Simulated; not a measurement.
Removal energies from the curium ion Cm11+, [Hg] 5f1 6p4, by Delta-SCF beside the eigenvalue of the level emptied. All-electron calculation, scalar-relativistic Kohn-Sham, PBEsol, spin-polarised, spherical densities, finite nucleus; Fermi nuclear charge, rms radius of each element as measured or else 0.836 A^(1/3) + 0.57 fm. Program: a radial shooting solver on a logarithmic mesh with Libxc functionals. Open shells are filled with parallel spins first.

removed from         final configuration  Delta-SCF (eV)  -eigenvalue (eV)
6p                          [Hg] 5f1 6p3          180.49            173.01
5f                              [Hg] 6p4          187.65            176.65
6s            [Xe] 4f14 5d10 5f1 6s1 6p4          222.21            213.60
5d             [Xe] 4f14 5d9 5f1 6s2 6p4          312.28            299.74

Cost: 5 timed runs behind this took 0.31 to 0.33 s of wall time each (median 0.32 s), on one thread (processor not recorded).
